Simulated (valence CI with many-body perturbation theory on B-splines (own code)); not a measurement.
Results of a calculation; reference values are marked as such.
**Run record, No LXII**

Level of theory: relativistic CI+MBPT: five valence electrons over a frozen Dirac-Fock core [Kr], a basis of 6 s, 6 p, 5 d, 5 f, 1 g functions for each j, with the one-electron correlation potential Σ1 (screened to all orders), the two-electron term Σ2, the three-electron term Σ3, Breit, model QED; selected single and double excitations, second order for the rest, scaled by the run's own slope (own B-spline code, finite nucleus).

Command, and the settings that its task file holds:

```sh
python run_cv.py task.json out
```

```
atom No  Z=102  mass_number=259  rms_radius_fm=5.8989
core [Kr]
valence 4d5
avg = 1
basis = S
breit = 1
cap = 10000
capref = 1200
cscale = 1
de = 0.0
dress = 0
eps = 2e-07
extrap = 1
h = 0.27
hh = 1
l2 = 3
lcore = 6
maxit = 60
n2 = 5
natural = 1
nlev = 20
nno = [3, 3, 3, 3, 1]
nroot = 26
nsp = [3, 3, 2, 2, 0]
pt2 = 1
qed = 1
rpa = 1
s1 = 1
s2 = 1
s3 = 1
screen = 1
tol = 2e-05
whole = 1
```

It took 52 s on 1 thread of Arm Neoverse V2, with other jobs on the host.

Log. The first blocks belong to the next ion, which gives the ionisation energy. Fields: 2J, parity (1 odd), roots, reference size, generating configurations, candidates as configurations/state functions, variational space P, stored matrix elements, Davidson steps; e2 is the range of second-order energies in hartree. The first line gives the box (bohr), its intervals, the orbitals and the steps of their self-consistent field. Window is the range of levels sought, series limit the energy at which the first omitted orbital would enter, core excitation an estimate of the first excitation out of the core, left out the lowest levels not solved, and shifts from estimates the range by which levels moved from their first estimate, all in cm⁻¹.

```
rmax 2.4 intervals 56 orbitals 40 references ['4d5', '4d4 4f', '4d3 4f2', '4d4 5s', '4d2 4f3'] scf 4 t 1.0
2J=0 par=0 roots 2 ref 26 generators 4 cand 1891/3547 P 444/760 nnz 0 it 0
2J=0 par=0 roots 2 ref 26 generators 8 cand 3148/7126 P 707/1254 nnz 0 it 0
   second order: generators 11 cand 4205/9900 e2 -0.00009 -0.00002
reference levels 1532, estimated 29, window 1630335 1/cm; series limit 15256725, core excitation 2201978
2J=5 par=0 roots 7 ref 183 generators 9 cand 5735/162358 P 275/3740 nnz 3.3e+06 it 4
2J=5 par=0 roots 7 ref 183 generators 13 cand 5652/161301 P 780/10000 nnz 2.1e+07 it 5
   second order: generators 15 cand 6185/183078 e2 -0.00087 -0.00041
2J=7 par=0 roots 6 ref 192 generators 9 cand 5715/176511 P 221/3754 nnz 3.6e+06 it 4
2J=7 par=0 roots 6 ref 192 generators 11 cand 5659/175447 P 645/9998 nnz 2.2e+07 it 5
   second order: generators 13 cand 6273/203341 e2 -0.00121 -0.00072
2J=3 par=0 roots 5 ref 141 generators 7 cand 4979/110914 P 313/3673 nnz 3.2e+06 it 5
2J=3 par=0 roots 5 ref 141 generators 9 cand 5618/123492 P 927/9996 nnz 2.1e+07 it 7
   second order: generators 13 cand 7020/159143 e2 -0.00038 -0.00029
2J=11 par=0 roots 2 ref 150 generators 5 cand 4746/122243 P 319/3686 nnz 3.5e+06 it 4
2J=11 par=0 roots 2 ref 150 generators 8 cand 5391/143832 P 768/8446 nnz 1.6e+07 it 5
   second order: generators 10 cand 4942/139072 e2 -0.00034 -0.00025
2J=9 par=0 roots 4 ref 181 generators 7 cand 5639/168840 P 248/3693 nnz 3.5e+06 it 5
2J=9 par=0 roots 4 ref 181 generators 8 cand 5574/167814 P 731/9978 nnz 2.2e+07 it 7
   second order: generators 11 cand 6129/196802 e2 -0.00059 -0.00039
2J=1 par=0 roots 3 ref 77 generators 6 cand 4764/59219 P 537/3599 nnz 2.9e+06 it 4
2J=1 par=0 roots 3 ref 77 generators 10 cand 5332/65719 P 994/6187 nnz 7.7e+06 it 5
   second order: generators 10 cand 4875/63131 e2 -0.00026 -0.00018
2J=13 par=0 roots 1 ref 112 generators 2 cand 3026/78411 P 285/2790 nnz 2.3e+06 it 4
2J=13 par=0 roots 1 ref 112 generators 5 cand 4824/110217 P 570/5222 nnz 6.8e+06 it 5
   second order: generators 6 cand 4539/107785 e2 -0.00030 -0.00030
left out: unestimated 2371341, estimated 2315257, shifts from estimates -94 to 34
operators 2.5
```

The Davidson iterations converged.

No measured spectrum was set against this ion. As an estimate, large intervals hold to a few tenths of a per cent, small ones and those within an open d or f shell to about a per cent. Only levels of the ground parity were solved; by the run's estimate the other parity begins above the list, which can be wrong where configurations are misplaced.

```yaml
Valence_energy: -790.8998 hartree
Ionisation_energy: "4046.8 eV (NIST: 4045 ± 12 eV (theoretical))"
Reference_configurations_for_the_orbitals: 4d5, 4d4 4f, 4d3 4f2, 4d4 5s, 4d2 4f3
Radial_orbitals: 40
Box_radius: 2.409 bohr
Largest_variational_space: 10000
Lowest_levels: (4d3/2^4 4d5/2) J=5/2 0, (4d3/2^3 4d5/2^2) J=5/2 [a] 719950, (4d3/2^3 4d5/2^2) J=7/2 [a] 775290, (4d3/2^3 4d5/2^2) J=3/2 [a] 784750, (4d3/2^3 4d5/2^2) J=11/2 786390, (4d3/2^3 4d5/2^2) J=9/2 812230, (4d3/2^3 4d5/2^2) J=5/2 [b] 832010, (4d3/2^3 4d5/2^2) J=7/2 [b] 850970, (4d3/2^3 4d5/2^2) J=1/2 856400, (4d3/2^3 4d5/2^2) J=3/2 [b] 946090, (4d3/2^2 4d5/2^3) J=5/2 [a] 1488000, (4d3/2^2 4d5/2^3) J=7/2 [a] 1534500, (4d3/2^2 4d5/2^3) J=11/2 1540500, (4d3/2^2 4d5/2^3) J=9/2 [a] 1548100 cm⁻¹
```

Levels are named by their leading jj configuration (3d3/2^4 stands for four electrons in 3d with j = 3/2), which in mixed levels can hold well under half, so a name can repeat and another be missing. Letters in brackets count levels of one name in rising energy.
